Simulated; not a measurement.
The numbers below are computed, except where a source is named.
Species: the tantalum ion Ta2.25+. Configuration: [Xe] 4f14 5d(up 1.75, down 1) (fractional occupations, a model configuration). Level of theory: scalar-relativistic Kohn-Sham, BLYP, spin-polarised, spherical densities, point nucleus (a radial shooting solver on a logarithmic mesh with Libxc functionals).

Unscreened Slater integrals over Kohn-Sham orbitals (hartree). They are taken over the spin-up orbitals.

F0(5d,5d): 0.46353
F2(5d,5d): 0.23849
F4(5d,5d): 0.15616
F0(5d,4f): 0.60252
F2(5d,4f): 0.13437
F4(5d,4f): 0.062663
G1(5d,4f): 0.054952
G3(5d,4f): 0.046011
G5(5d,4f): 0.035378
F0(5d,5p): 0.54427
F2(5d,5p): 0.25688
G1(5d,5p): 0.29902
G3(5d,5p): 0.18340
F0(4f,4f): 1.4499
F2(4f,4f): 0.69334
F4(4f,4f): 0.43589
F6(4f,4f): 0.31384
F0(4f,5p): 0.85231
F2(4f,5p): 0.27455
G2(4f,5p): 0.12753
G4(4f,5p): 0.10110
F0(5p,5p): 0.69835
F2(5p,5p): 0.37572

Derived for the open shells (J is the average intra-shell exchange parameter used in DFT+U). 5d: Racah B = F2/49 - 5 F4/441 = 0.003097 hartree, C = 35 F4/441 = 0.01239 hartree, C/B = 4.00, F4/F2 = 0.655, J = (F2 + F4)/14 = 0.02819 hartree.

Timing: the calculation behind this took 0.38 s (wall time) on one thread (processor not recorded).
